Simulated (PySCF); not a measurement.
# Simulated absorption spectrum

Species: In(OMe2)2H3, C₄H₁₅InO₂.
SMILES: `[H][In]([H])([H])(<-[O](C)C)<-[O](C)C`

Method used: PySCF 2.14.0, density-fitted response routines, TDDFT CAM-B3LYP/def2-SVPD, vertical, gas phase, core orbitals frozen in the response, def2 core potentials past Kr. Geometry: PBE0-D3(BJ)/def2-SVP; no solvent, vibrations or thermal averaging. Spin–orbit coupling is left out.

Computed states:

```tsv
state	E (eV)	f
S1	6.73	0.161
S2	6.77	0.0052
S3	6.82	0.162
S4	6.86	0.0008
S5	7.40	0.0045
S6	7.58	0.011
S7	7.61	0.0011
S8	7.88	0.098
S9	7.92	0.170
S10	8.01	0.072
```

Broadening: Gaussians 0.25 eV wide at half height, area fixed by f = 4.319×10⁻⁹ ∫ε dν̃. The cross-section is σ = 3.8235×10⁻²¹ ε cm², given in Mb (10⁻¹⁸ cm²). The width is an assumption, not a result. The curve ends short of the highest state used, and states not computed would add to its high-energy end.

Task: Give the broadened spectrum and its maxima.

Result: 
(λ (nm), σ (Mb)): (167.4, 3.03), (168.2, 2.44), (169.0, 1.88), (169.8, 1.37), (170.6, 0.94), (171.4, 0.62), (172.2, 0.45), (172.9, 0.49), (173.7, 0.90), (174.5, 2.00), (175.3, 4.34), (176.1, 8.70), (176.9, 15.97), (177.7, 26.90), (178.5, 41.71), (179.3, 59.74), (180.1, 79.33), (180.9, 97.98), (181.7, 112.91), (182.5, 121.71), (183.3, 123.00), (184.1, 116.74), (184.9, 104.20), (185.7, 87.54), (186.4, 71.56), (187.2, 53.76), (188.0, 38.07), (188.8, 25.43), (189.6, 16.02), (190.4, 9.53), (191.2, 5.36), (192.0, 2.84), (192.8, 1.43), (193.6, 0.68), (194.4, 0.31), (195.2, 0.13)

Maxima: 183 nm (6.77 eV), ε about 32000, made up of S1 (49%) and S3 (49%) (ε in L mol⁻¹ cm⁻¹; maxima over ε = 5, shares over 10%). At its high-energy end, 7.41 eV, the curve is still rising (ε about 810, from S5 and S6).

Task: Coming from long wavelengths, where does ε first pass 100 L mol⁻¹ cm⁻¹?

Result: At about 194 nm (6.39 eV), 0.34 eV below S1.

Task: On this curve, what absorbance would a 10⁻³ mol/L sample give at 193 nm over a 1 cm path?

Result: 193 nm is 6.424 eV, where ε is about 310 L mol⁻¹ cm⁻¹, so A = ε c l ≈ 0.31 (Beer–Lambert, with the gas-phase spectrum and the assumed width).

Task: What would ε be at 6.77 eV, the highest of these maxima, with half the width (0.125 eV)?

Result: About 48800 L mol⁻¹ cm⁻¹ against 32300, a factor of about 1.5; a lone state at its own centre would give exactly 2.

Time: 4.3 min wall (with the writing of density and orbital grids); peak memory 1.7 GiB. Hardware: AMD EPYC, one thread, no GPU, on a shared host.
